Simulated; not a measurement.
Reactions of C5H12O, SMILES `CC(C)C(C)O`.

Computed with an electronic-structure code on PBE0-D4/def2-TZVP structures; ΔE is electronic, products minus reactants. CCSD(T)/CBS adds triple-zeta CCSD(T) − MP2 to the extrapolated MP2 energy (def2 sets, frozen cores). This one scheme is used for every species. Functionals use def2-TZVPP. Triplets are unrestricted, without spin–orbit coupling. For Ge outer-core shells are correlated without core-valence functions, which leaves a few kJ/mol of doubt a bond. Scalar relativity is left out up to krypton. Each species was taken in one conformer, which may not be the lowest.

| reaction | PBE0-D4 (kcal/mol) | CCSD(T)/CBS(def2) (kcal/mol) |
| --- | --- | --- |
| `CC(C)C(C)O` + `[OH][Ge][OH]` → `CC(C)[O][Ge][OH]` + `CCO` | 9.0 | 10.2 |
| `CC(C)C(C)O` → `COC(C)(C)C` | 9.0 | 9.2 |
| `CC(C)C(C)O` + CH₃NH₂ → `CNC(C)C` + `CCO` | 6.6 | 7.8 |
| `CC(C)C(C)O` → `[CH2]` (triplet) + `CCC(C)O` | 103.6 | 104.9 |
| `CC(C)C(C)O` + H₂S → `CC(C)C(C)S` + H₂O | -5.8 | -6.9 |
| `CC(C)C(C)O` + H₂ → `CC(C)CO` + CH₄ | -14.1 | -12.9 |
| `CC(C)C(C)O` + CH₃NH₂ → `CNC(C)O` + `CCC` | 0.2 | 1.7 |
| `CC(C)C(C)O` + `OB(O)O[SiH3]` → `COB(O)O[SiH3]` + `CCC(C)O` | 16.0 | 17.1 |
| `CC(C)C(C)O` + `[OH][AlH2]` → `CC(O)[O][AlH2]` + `CCC` | 2.5 | 4.9 |
| `CC(C)C(C)O` → `[CH2]` (triplet) + `CC(C)CO` | 105.9 | 107.3 |

Largest T1 diagnostic: 0.015, for `[OH][Ge][OH]`.

Wall times of runs on species here (2 to 18 atoms): PBE0-D4/def2-TZVPP single point (21 runs), 0.05 to 11 s each on 2 to 4 threads, plus one NVIDIA H100 GPU for 5 of the runs; PBE0-D4/def2-TZVP vibrational analysis (14 runs), 0.15 s to 3.6 min each on 2 to 4 threads. They ran on various AMD EPYC, Arm Neoverse and Intel Xeon processors (where recorded). Some hosts and some GPUs were shared, so the times are rough. The program was a development build.
